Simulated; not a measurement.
`CC[SiH](N)F` + HI → `CC[SiH](F)I` + NH₃  (ligand exchange at the Si–N bond)

Isolated molecules relaxed with PBE0-D4/def2-TZVP; ΔE leaves out vibrations. CCSD(T)/CBS adds triple-zeta CCSD(T) − MP2 to the extrapolated MP2 energy (def2 sets, frozen cores). This one scheme is used for every species. DFT in def2-TZVPP. def2 core potentials past Kr. For I outer-core shells are correlated without core-valence functions, which leaves a few kJ/mol of doubt a bond. One conformer a species, not always the lowest.

`CC[SiH](N)F`:

```xyz
13

C    -1.757    0.833   -0.029
C    -0.292    0.674   -0.428
Si    0.598   -0.672    0.495
N     2.176   -0.857   -0.112
F    -0.301   -2.002    0.355
H    -2.318   -0.087   -0.207
H    -2.242    1.633   -0.594
H    -1.858    1.075    1.032
H     0.258    1.608   -0.266
H    -0.213    0.461   -1.501
H     0.707   -0.435    1.955
H     2.366   -0.863   -1.101
H     2.877   -1.367    0.400
```

HI:

Z-matrix (Å, degrees):
```
I
H 1 1.610
```

`CC[SiH](F)I`:

```xyz
11

C     1.401   -0.090   -0.287
C     0.044   -0.751   -0.067
Si   -1.372    0.423    0.167
F    -1.508    1.358   -1.120
I    -0.992    1.870    2.091
H     1.391    0.556   -1.167
H     2.182   -0.839   -0.434
H     1.685    0.524    0.570
H     0.065   -1.411    0.807
H    -0.223   -1.385   -0.922
H    -2.673   -0.256    0.363
```

NH₃:

Z-matrix (Å, degrees):
```
N
H 1 1.013
H 1 1.013 2 107.1
H 1 1.013 2 107.1 3 -114.5
```

| level | ΔE (kJ/mol) |
| --- | --- |
| PBE-D4 | -30.0 |
| r2SCAN-D4 | -24.6 |
| CCSD/def2-TZVPP | -15.7 |
| MP2/def2-QZVPP | -32.3 |

Q: What does CCSD(T)/CBS give? (An estimate is asked.)

A: The calculation gave: -27.1 kJ/mol. The listed levels differ from it by -2.9, 2.5, 11.4, -5.2 kJ/mol.

Largest T1 diagnostic among the species: 0.010.

The D4 term adds −5.2 kJ/mol with B3LYP and −2.9 kJ/mol with PBE0; it sums over pairs of atoms, weighted by their polarisabilities, and B3LYP, whose exchange is more repulsive, gets the larger term. In def2-TZVPP, CCSD(T) changes the Hartree–Fock value by −5.6 kJ/mol (the triples alone add −2.5 kJ/mol) and MP2 changes it by −14.6 kJ/mol.

CCSD(T)/CBS has its own doubt, a few kJ/mol and more with outer-core shells, so smaller differences from it don't rank the levels.

B3LYP here is the variant with VWN-RPA as its local correlation; programs differ in this.

Wall-clock times of runs on species here (2 to 13 atoms): PBE0-D4/def2-TZVPP single point (4 runs), 0.35 to 5.5 s each on 2 to 4 threads; r2SCAN-D4/def2-TZVPP single point (4 runs), 0.8 to 7.5 s each on 2 to 4 threads; PBE0-D4/def2-TZVP vibrational analysis (3 runs), 3.6 s to 3.1 min each on 2 to 4 threads; MP2/def2-QZVPP single point (2 runs), 2.8 to 28 s each on 2 to 4 threads, plus one NVIDIA H100 GPU for one of the runs. They ran on AMD EPYC 7R13 or Arm Neoverse V2 (where recorded). Some hosts and some GPUs were shared, and the program was a development build.
